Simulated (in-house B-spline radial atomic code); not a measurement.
**Binding energies in Pa4+**

NIST's tabulated ground configuration is [Rn] 5f1; each binding energy is the energy of the ion with one electron taken from that subshell, relaxed, less that of the parent. Level of theory: Dirac-Hartree-Fock, average of configuration, Fermi nucleus of rms radius 5.69952 fm; calculated with an all-electron radial atomic-structure program (B-spline basis). Energies include first-order Breit, QED and recoil terms.

```csv
subshell,X-ray name,binding energy (eV),-ε (eV),relaxation (eV)
1s,K,112639,113449.2,101.9
2s,L1,21160.1,21317.8,60.3
2p3/2,L3,16776.6,16892.6,60.2
3s,M1,5418.5,5472.4,33.3
3p1/2,M2,5057.4,5112.0,34.9
3d3/2,M4,3656.7,3699.5,35.3
3d5/2,M5,3489.6,3528.9,34.2
4s,N1,1438,1457.4,14.4
4p1/2,N2,1275.4,1294.5,14.6
4p3/2,N3,1058.2,1073.2,12.9
4d3/2,N4,797.8,812.0,13.1
4d5/2,N5,757.8,770.9,12.6
5s,O1,358.4,364.4,4.9
5p1/2,O2,293.6,299.2,4.7
5p3/2,O3,243.5,247.8,4.0
5d3/2,O4,145.2,148.6,3.4
5d5/2,O5,137.7,140.8,3.2
6s,P1,90.25,91.26,0.80
6p1/2,P2,68.71,69.58,0.73
6p3/2,P3,59.14,59.70,0.53
5f,-,42.76,43.94,1.32
```

Relaxation = -ε minus the binding energy without Breit, QED and recoil terms.

Emission lines follow as differences of binding energies, with λ = 12398.42 eV·Å / E:

| line | holes | energy (eV) | wavelength (Å) |
| --- | --- | --- | --- |
| K-L3 | 1s → 2p3/2 | 95862.5 | 0.12934 |
| L3-M5 | 2p3/2 → 3d5/2 | 13287.0 | 0.93312 |
| L3-M1 | 2p3/2 → 3s | 11358.1 | 1.0916 |

(1) What screening constant σ does Moseley's law, E = (3/4)·13.6057 eV·(Z - σ)², need for K-L3?

Moseley's non-relativistic formula needs a falling, then negative, screening constant for heavy elements, because relativity binds the 1s electron more strongly than the formula allows.

(2) What does it cost to remove both a 5s and a 5d5/2 electron?

(3) What does it cost to remove both a 5d5/2 and a 6s electron?

Answers

(1) σ = -5.92.

(2) 517.48 eV, which is 21.42 eV more than the two single binding energies together.

(3) 243.97 eV, which is 16.04 eV more than the two single binding energies together.

Run times: 39 timed runs behind this needed 1.3 to 1.9 s of wall time each (median 1.6 s), on one thread (processor not recorded).
